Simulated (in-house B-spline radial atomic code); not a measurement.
Radial electron density of No6+, [Rn] 5f10. Computed with a B-spline radial code for spherical atoms: Dirac-Kohn-Sham CAM-B3LYP, spherical fractional occupations, exact exchange averaged over the configuration, Fermi nucleus of rms radius 5.89892 fm.

Columns: r (bohr), 4πr²n(r) (electrons per bohr), bar.

```
0.000196    4.765 #
0.000243     6.54 #
0.000302      8.9 ##
0.000375    11.98 ###
0.000465    15.94 ###
0.000578     21.1 #####
0.000717    27.62 ######
 0.00089    35.86 ########
  0.0011    45.84 ##########
 0.00137    58.41 #############
  0.0017    73.07 ################
 0.00211    89.88 ####################
 0.00262    108.3 ########################
 0.00325    127.2 ############################
 0.00404    145.1 ################################
 0.00501    159.4 ###################################
 0.00622      168 #####################################
 0.00773      169 #####################################
 0.00959    162.8 ###################################
  0.0119      153 #################################
  0.0148    146.1 ################################
  0.0183    149.6 #################################
  0.0228    166.7 ####################################
  0.0283    189.5 #########################################
  0.0351    202.4 ############################################
  0.0435    193.9 ##########################################
   0.054    172.9 ######################################
  0.0671    166.6 ####################################
  0.0832    186.4 #########################################
   0.103    201.6 ############################################
   0.128    177.5 #######################################
   0.159    138.7 ##############################
   0.198    137.1 ##############################
   0.245    152.2 #################################
   0.304      128 ############################
   0.378     78.9 #################
   0.469    56.57 ############
   0.582    54.45 ############
   0.723    45.22 ##########
   0.897    31.08 #######
    1.11    20.49 ####
    1.38    12.11 ###
    1.72    5.318 #
    2.13    1.578 
    2.64   0.2785 
    3.28  0.02515 
    4.07 0.0009867 
    5.05 1.438e-05
```

On this grid the curve has 4 maxima, near 0.00773, 0.0351, 0.103, 0.245 bohr.

The 6p3/2 radial function P(r) = rR(r), positive near the nucleus, with its small component Q(r) (sign convention: Q ≈ (P' + κP/r)/2c):

| r (bohr) | P | Q |
| --- | --- | --- |
| 0.000717 | 0.001119 | -0.0002225 |
| 0.0011 | 0.002427 | -0.0004756 |
| 0.0017 | 0.005273 | -0.00103 |
| 0.00262 | 0.01121 | -0.002194 |
| 0.00404 | 0.02322 | -0.004573 |
| 0.00622 | 0.04599 | -0.009171 |
| 0.00959 | 0.08535 | -0.01742 |
| 0.0148 | 0.1419 | -0.03029 |
| 0.0228 | 0.1939 | -0.04553 |
| 0.0351 | 0.1762 | -0.05358 |
| 0.054 | 0.00773 | -0.03814 |
| 0.0832 | -0.2364 | 0.003582 |
| 0.128 | -0.1725 | 0.03157 |
| 0.198 | 0.2893 | 0.005497 |
| 0.304 | 0.2008 | -0.02165 |
| 0.469 | -0.4996 | 0.0007654 |
| 0.723 | -0.1058 | 0.01347 |
| 1.11 | 0.8893 | -0.001444 |
| 1.72 | 0.8079 | -0.006276 |
| 2.64 | 0.2223 | -0.001983 |
| 4.07 | 0.01425 | -0.0001344 |

Time and hardware: the run behind this took 20 s on one thread (processor not recorded).
